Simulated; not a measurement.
Reaction (ligand exchange at a B–C bond): `NC(F)([SiH3])BO` + NH₃ → `NBO` + `NC(F)[SiH3]`

Isolated molecules relaxed with PBE0-D4/def2-TZVP; ΔE leaves out vibrations. CBS: MP2 limit from def2 TZ/QZ plus the TZ coupled-cluster correction, frozen cores. This one scheme is used for every species. One conformer a species, not always the lowest.

```
          species  CCSD(T)/CBS(def2) energy (Eh)
`NC(F)([SiH3])BO`                     -585.83785
              NH₃                      -56.50880
            `NBO`                     -157.17416
    `NC(F)[SiH3]`                     -485.21820
```

Task: Work out ΔE.

Result: ΔE = (-157.17416) + (-485.21820) − (-585.83785) − (-56.50880) = -0.04571 Eh = -120.0 kJ/mol.

Largest T1 diagnostic among the species: 0.013.

In def2-TZVPP, CCSD(T) changes the Hartree–Fock value by +21.5 kJ/mol (the triples alone add +3.3 kJ/mol) and MP2 changes it by +19.3 kJ/mol. The D4 term adds +8.2 kJ/mol with B3LYP and +4.7 kJ/mol with PBE0; it sums over pairs of atoms, weighted by their polarisabilities, and B3LYP, whose exchange is more repulsive, gets the larger term. From PBE to PBE0 (25 % exact exchange), in def2-TZVPP and without D4, ΔE moves by −3.8 kJ/mol.

B3LYP here is the variant with VWN-RPA as its local correlation; programs differ in this.

Wall times of runs on species here (4 to 13 atoms): PBE0-D4/def2-TZVPP single point (4 runs), 0.46 to 4.2 s each on 2 threads, plus one NVIDIA H100 GPU for one of the runs; PBE0-D4/def2-TZVP vibrational analysis (3 runs), 7.5 s to 2.5 min each on 2 threads. They ran on AMD EPYC 7R13 or Arm Neoverse V1 (where recorded). Some hosts and some GPUs were shared with other jobs. The program was a development build.
